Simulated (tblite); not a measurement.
C2H3ClGeP (doublet state).
Atom-mapped SMILES: `[C:1]#[C:2][Ge@H:3]([PH2:4])[Cl:5]` (hydrogens: H6 on Ge3; H7, H8 on P4)
Bond orders are those of one Lewis drawing.

Computed with GFN2-xTB (tblite), gas phase: L-BFGS steps from a force-field or distance-geometry start until the largest atomic force falls under 0.01 eV/Å.

Step 12: E = -399.2588 eV
```
atom  x, y, z in Å  |  force x, y, z in eV/Å
C1     -1.5771    2.4737    0.0333   -0.014   0.008   0.003
C2     -1.1487    1.3560    0.0778    0.102  -0.037  -0.004
Ge3    -0.5028   -0.4759    0.1603    0.025   0.079  -0.037
P4      1.6829   -0.6739   -0.6655    0.013  -0.003  -0.054
Cl5    -1.7426   -1.5740   -1.1259   -0.150  -0.088  -0.122
H6     -0.8688   -0.9731    1.5641    0.071  -0.011   0.106
H7      1.9019    0.6959   -0.6537   -0.037   0.083  -0.023
H8      2.2642   -0.8192    0.5850   -0.011  -0.032   0.131
```

Step 13: E = -399.2613 eV
```
atom  x, y, z in Å  |  force x, y, z in eV/Å
C1     -1.5766    2.4689    0.0335   -0.001  -0.018   0.006
C2     -1.1420    1.3531    0.0787    0.059   0.066  -0.016
Ge3    -0.5014   -0.4740    0.1576    0.019  -0.008  -0.052
P4      1.6827   -0.6720   -0.6660    0.072   0.006   0.044
Cl5    -1.7468   -1.5741   -1.1261   -0.129  -0.069  -0.103
H6     -0.8637   -0.9699    1.5610    0.066  -0.019   0.119
H7      1.8962    0.7012   -0.6568   -0.026   0.033  -0.001
H8      2.2607   -0.8238    0.5934   -0.060   0.010   0.003
```

**Question.** Estimate the geometry and energy of step 14. (The exact step hangs on the optimiser's Hessian estimate; all steps are aligned on step 13, rigid shifts and turns removed.)

**Answer.** E = -399.2630 eV, largest force 0.127 eV/Å
```
atom  x, y, z in Å  |  force x, y, z in eV/Å
C1     -1.5765    2.4663    0.0337    0.004  -0.024   0.007
C2     -1.1369    1.3522    0.0788    0.035   0.111  -0.023
Ge3    -0.5010   -0.4730    0.1552   -0.004  -0.084  -0.055
P4      1.6836   -0.6707   -0.6657    0.093   0.018   0.084
Cl5    -1.7519   -1.5757   -1.1287   -0.093  -0.036  -0.065
H6     -0.8593   -0.9685    1.5620    0.066  -0.015   0.095
H7      1.8928    0.7053   -0.6589   -0.020  -0.007   0.016
H8      2.2583   -0.8266    0.5989   -0.082   0.037  -0.060
```

The energy changes by -0.0017 eV. The first-order estimate −F·Δx gives -0.0023 eV and the mean of the old and new forces, exact on a quadratic surface, -0.0017 eV. The step makes an angle of 51° with the force vector and moves no atom by more than 0.007 Å.

What follows is the cost of the whole relaxation. Time: 0.44 s of wall time. Hardware: one thread of an Arm Neoverse V2, no GPU, shared host with 96 logical CPUs at a one-minute load of 83.
